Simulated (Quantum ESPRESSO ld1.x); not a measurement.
Problem. Np44+, configuration [Kr] 4d10 4f3. Calculated with ld1.x of Quantum ESPRESSO 7.5: Dirac Kohn-Sham, LDA (Slater exchange, Perdew-Zunger correlation), spin-unpolarised, spherical densities, point nucleus; open shells are shared between the two j in proportion to 2j + 1. Some entries of the table are withheld. Estimate them.

orbital     occ.  eigenvalue (eV)  <r^2> (bohr^2)  <r> (bohr)
1s1/2          2          -120769       0.0002536     0.01342
2s1/2          2         -24202.6        0.003731     0.05557
2p1/2          2         -23413.8        0.002566     0.04494
2p3/2          4         -19375.1        0.003729     0.05531
3s1/2          2         -7534.24         0.02391      0.1441
3p1/2          2         -7180.03             (1)      0.1353
3p3/2          4         -6235.45             (2)      0.1534
3d3/2          4         -5682.86         0.02045      0.1322
3d5/2          6         -5492.00         0.02201      0.1375
4s1/2          2         -3168.34          0.1012      0.2995
4p1/2          2         -3009.42             (3)      0.2956
4p3/2          4         -2723.90             (4)      0.3254
4d3/2          4         -2476.44             (5)      0.3146
4d5/2          6         -2420.21             (6)      0.3227
4f5/2    1.28571              (7)             (8)      0.2953
4f7/2    1.71429              (9)            (10)      0.2989

Solution. 
(1) 3p1/2 <r^2> (bohr^2): 0.02145
(2) 3p3/2 <r^2> (bohr^2): 0.02734
(3) 4p1/2 <r^2> (bohr^2): 0.09938
(4) 4p3/2 <r^2> (bohr^2): 0.1200
(5) 4d3/2 <r^2> (bohr^2): 0.1135
(6) 4d5/2 <r^2> (bohr^2): 0.1192
(7) 4f5/2 eigenvalue (eV): -2115.81
(8) 4f5/2 <r^2> (bohr^2): 0.09920
(9) 4f7/2 eigenvalue (eV): -2099.01
(10) 4f7/2 <r^2> (bohr^2): 0.1015

The run behind this took 1.3 s of wall time on one thread (processor not recorded).
